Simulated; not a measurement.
Reaction (ligand exchange at a Ge–N bond): `C[N]([GeH3])[SiH2]F` + `NB(O)F` → `NB(F)[O][GeH3]` + `CN[SiH2]F`

Computed with an electronic-structure code on PBE0-D4/def2-TZVP structures; ΔE is electronic, products minus reactants. CCSD(T)/CBS adds triple-zeta CCSD(T) − MP2 to the extrapolated MP2 energy (def2 sets, frozen cores). DFT in def2-TZVPP. B3LYP here is the variant with VWN-RPA as its local correlation; programs differ in this. For Ge outer-core shells are correlated without core-valence functions, which leaves a few kJ/mol of doubt a bond. Scalar relativity is left out up to krypton. Each species was taken in one conformer, which may not be the lowest.

`C[N]([GeH3])[SiH2]F`:

Cartesian coordinates in Å:
```
C -1.372 -0.301 -0.615
N -0.034 -0.123 -0.061
Ge 0.921 1.301 -0.753
Si 0.459 -1.018 1.295
F -0.104 -0.444 2.684
H -1.342 -0.345 -1.709
H -2.053 0.509 -0.328
H -1.810 -1.240 -0.265
H 1.042 1.084 -2.272
H 2.292 1.322 -0.070
H 0.154 2.611 -0.492
H -0.086 -2.393 1.193
H 1.934 -0.962 1.392
```

`NB(O)F`:

```xyz
7

N    -0.593    0.600    0.404
B     0.037   -0.567   -0.064
O     1.200   -0.612   -0.775
F    -0.535   -1.746    0.201
H    -1.451    0.552    0.924
H    -0.250    1.531    0.262
H     1.592    0.243   -0.952
```

`NB(F)[O][GeH3]`:

Z-matrix (Å, degrees):
```
Ge
O 1 1.790
H 1 1.535 2 108.9
H 1 1.532 2 104.0 3 119.1
H 1 1.535 2 108.9 3 -121.8
B 2 1.355 1 124.6 3 60.9
F 6 1.352 2 119.6 1 -0.0
N 6 1.401 2 122.1 1 180.0
H 8 1.003 6 122.5 2 -180.0
H 8 1.003 6 122.1 2 -0.0
```

`CN[SiH2]F`:

```xyz
10

C     0.766    0.611    1.011
N     0.407   -0.462    0.107
Si   -0.818   -0.396   -1.060
F    -2.309   -0.530   -0.478
H     0.319    0.499    2.005
H     1.851    0.682    1.128
H     0.421    1.563    0.601
H     0.769   -1.363    0.377
H    -0.632   -1.538   -1.982
H    -0.776    0.934   -1.711
```

| level | ΔE (kJ/mol) |
| --- | --- |
| PBE | -31.2 |
| r2SCAN | -32.8 |
| PBE0 | -31.4 |
| B3LYP | -39.5 |
| HF/def2-TZVPP | -46.6 |
| MP2/def2-TZVPP | -24.8 |
| SCS-MP2/def2-QZVPP | -29.6 |
| HF/CBS(def2) | -47.3 |

Q: What does CCSD(T)/CBS give? (An estimate is asked.)

A: Computed: -25.9 kJ/mol. The listed levels differ from it by -5.3, -6.9, -5.5, -13.6, -20.7, 1.1, -3.7, -21.4 kJ/mol.

Largest T1 diagnostic among the species: 0.012.

The D4 term adds +7.1 kJ/mol with B3LYP and +3.8 kJ/mol with PBE0; it sums over pairs of atoms, weighted by their polarisabilities, and B3LYP, whose exchange is more repulsive, gets the larger term. In def2-TZVPP, CCSD(T) changes the Hartree–Fock value by +19.3 kJ/mol (the triples alone add +2.5 kJ/mol) and MP2 changes it by +21.8 kJ/mol.

CCSD(T)/CBS has its own doubt, a few kJ/mol and more with outer-core shells, so smaller differences from it don't rank the levels.

Wall-clock times of runs on species here (7 to 13 atoms): PBE0-D4/def2-TZVPP single point (4 runs), 1.5 to 11 s each on 2 to 4 threads, plus one NVIDIA H100 GPU for one of the runs; CCSD(T)/def2-TZVPP single point (4 runs), 12 s to 2 min each on 2 to 4 threads, plus one NVIDIA H100 GPU for 2 of the runs; MP2/def2-QZVPP single point (4 runs), 8.5 to 23 s each on 2 to 4 threads, plus one NVIDIA H100 GPU for one of the runs; PBE0-D4/def2-TZVP relaxation (4 runs), 12 to 42 s each on 2 to 4 threads, plus one NVIDIA H100 GPU for one of the runs; PBE0-D4/def2-TZVP vibrational analysis (3 runs), 46 s to 3.2 min each on 2 threads, plus one NVIDIA H100 GPU for one of the runs. They ran on AMD EPYC 7R13 or Intel Xeon Platinum 8559C (where recorded). Some hosts and some GPUs were shared with other jobs. The program was a development build.
